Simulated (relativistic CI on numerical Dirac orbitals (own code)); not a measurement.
Sensitivity of the levels of Bk26+ to α and to the nuclear radius

Method of calculation: Dirac-Coulomb-Breit CI, separate exchange-only KLI orbitals for each configuration, derivatives by finite differences, unscaled Slater integrals, QED left out (own radial code, finite nucleus).

Configuration list (outside the closed core [Kr] 4d10 4f14): 5s2.5p6.5d3, 5s2.5p6.5d2.5f, 5s2.5p5.5d4, 5s2.5p6.5d.5f2, 5s2.5p6.5d2.6s, 5s.5p6.5d4, 5s2.5p6.5d2.6p, 5s2.5p6.5d.5f.6s. Levels of other configurations are missing.

With x = (α/α₀)² − 1 an excitation energy changes as ω = ω₀ + qx; K = 2q/ω₀ is the relative enhancement. Terms are leading LS components, so labels can repeat. The field-shift factor is F = δν/δ⟨r²⟩ for the transition from the lowest level.

Lowest level 5s2.5p6.5d3 4F_3/2.

| Level | ω₀ (cm⁻¹) | q (cm⁻¹) | K | F (GHz/fm²) |
| --- | --- | --- | --- | --- |
| 5s2.5p6.5d3 4F_5/2 | 106430 | 124000 | 2.33 | 17.2 |
| 5s2.5p6.5d3 4P_3/2 | 118237 | 121400 | 2.05 | 16.8 |
| 5s2.5p6.5d3 2G_7/2 | 128891 | 126700 | 1.97 | 17.9 |
| 5s2.5p6.5d3 4P_1/2 | 129045 | 122800 | 1.9 | 16.8 |
| 5s2.5p6.5d3 2H_9/2 | 131103 | 123100 | 1.88 | 18.4 |
| 5s2.5p6.5d3 2D_5/2 | 174735 | 132200 | 1.51 | 18.7 |
| 5s2.5p6.5d3 4F_7/2 | 232333 | 245700 | 2.11 | 34.8 |
| 5s2.5p6.5d3 4F_9/2 | 243234 | 248800 | 2.05 | 36.2 |
| 5s2.5p6.5d3 4P_3/2 | 249458 | 247600 | 1.99 | 33.7 |
| 5s2.5p6.5d3 2P_1/2 | 255633 | 247800 | 1.94 | 35.9 |
| 5s2.5p6.5d3 2D_5/2 | 259470 | 242400 | 1.87 | 31.9 |
| 5s2.5p6.5d3 2H_11/2 | 265113 | 247500 | 1.87 | 37.4 |
| 5s2.5p6.5d3 2D_5/2 | 276745 | 251600 | 1.82 | 34.1 |
| 5s2.5p6.5d3 2F_7/2 | 280251 | 246300 | 1.76 | 35 |
| 5s2.5p6.5d3 2D_3/2 | 316474 | 253800 | 1.6 | 38.7 |
| 5s2.5p6.5d3 2G_9/2 | 367321 | 372200 | 2.03 | 53.2 |
| 5s2.5p6.5d3 2D_3/2 | 392642 | 367700 | 1.87 | 52 |
| 5s2.5p6.5d3 2D_5/2 | 413652 | 367800 | 1.78 | 54.2 |
| 5s2.5p5.5d4 4P°_3/2 | 926474 | 56290 | 0.122 | 57.2 |
| 5s2.5p5.5d4 6D°_5/2 | 1013585 | 181200 | 0.358 | 74.3 |
| 5s2.5p5.5d4 4P°_1/2 | 1034199 | 182000 | 0.352 | 70.8 |
| 5s2.5p5.5d4 6D°_7/2 | 1034315 | 187700 | 0.363 | 75.9 |
| 5s2.5p5.5d4 4F°_9/2 | 1038289 | 182000 | 0.351 | 76.4 |

At this charge energies of transitions that change n are usually good to better than 1 %, and those within a shell (Δn = 0) to a few per cent. Terms inside the open d or f shell come out 10 to 20 % too wide with unscaled integrals.
